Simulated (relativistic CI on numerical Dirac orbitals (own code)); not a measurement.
Calculated at this level of theory: Dirac-Coulomb-Breit CI, separate exchange-only KLI orbitals for each configuration, model QED, unscaled Slater integrals (own radial code, finite nucleus).

Configuration list (outside the closed core 1s2): 2s2 2p3, 2s 2p4, 2p5, 2s2 2p2 3s, 2s2 2p2 3p, 2s2 2p2 3d, 2p4 3s, 2s 2p3 3s, 2s2 2p2 4s, 2p4 3p, 2s2 2p 3s2, 2s2 2p2 4p, 2p4 3d, 2s 2p3 3p, 2s2 2p2 4d, 2s2 2p2 4f, 2s2 2p 3s 3p, 2s 2p3 3d, 2s2 2p 3s 3d, 2s2 2p2 5s, 2s2 2p2 5p, 2s2 2p 3p2, 2s2 2p2 5d, 2s2 2p2 5f, 2s2 2p2 5g, 2s2 2p 3p 3d, 2s2 2p 3d2, 2s 2p2 3s2, 2s 2p3 4s, 2s 2p2 3s 3p, 2s 2p3 4p, 2s 2p3 4d, 2s 2p2 3s 3d, 2s 2p3 4f, 2s 2p2 3p2, 2s 2p2 3p 3d. Levels of other configurations are missing.

At this charge energies of transitions that change n are usually good to better than 1 %, and those within a shell (Δn = 0) to a few per cent.

Outline of the computed level scheme of Og CXII. Lowest level of each configuration: 2s2 2p3 2P°_3/2 at 0.0 eV; 2s 2p4 4P_5/2 at 15692.0 eV; 2s2 2p2 3s 4P_1/2 at 20455.5 eV; 2s2 2p2 3p 2P°_1/2 at 20621.4 eV; 2s2 2p2 3d 2D_3/2 at 25232.0 eV; 2p5 2P°_3/2 at 31784.9 eV; 2s2 2p2 4s 4P_1/2 at 32182.5 eV; 2s2 2p2 4p 2P°_1/2 at 32247.0 eV; 2s2 2p2 4d 2D_3/2 at 34124.2 eV.

Some strong electric-dipole decays among the lowest 31 levels: 2s2 2p2 3d 2D_5/2 → 2s2 2p3 2P°_3/2 (1.0e+16 s⁻¹); 2s 2p4 2P_3/2 → 2s2 2p3 2P°_3/2 (3.7e+15 s⁻¹); 2p5 2P°_3/2 → 2s 2p4 2P_3/2 (3.7e+15 s⁻¹); 2s2 2p2 4d 2D_5/2 → 2s2 2p3 2P°_3/2 (3.4e+15 s⁻¹); 2s 2p4 2P_1/2 → 2s2 2p3 4S°_3/2 (3.2e+15 s⁻¹); 2s 2p4 2D_3/2 → 2s2 2p3 2D°_5/2 (3.0e+15 s⁻¹); 2s2 2p2 3s 4P_1/2 → 2s2 2p3 2P°_3/2 (2.9e+15 s⁻¹); 2s2 2p2 3s 2P_1/2 → 2s2 2p3 4S°_3/2 (2.4e+15 s⁻¹).

LS names give the leading component of a level, which can be under half, so a name can repeat, a term be missing and a line seem to break the LS rules.

The run behind this took 3.1 s (wall time) on one thread (processor not recorded).
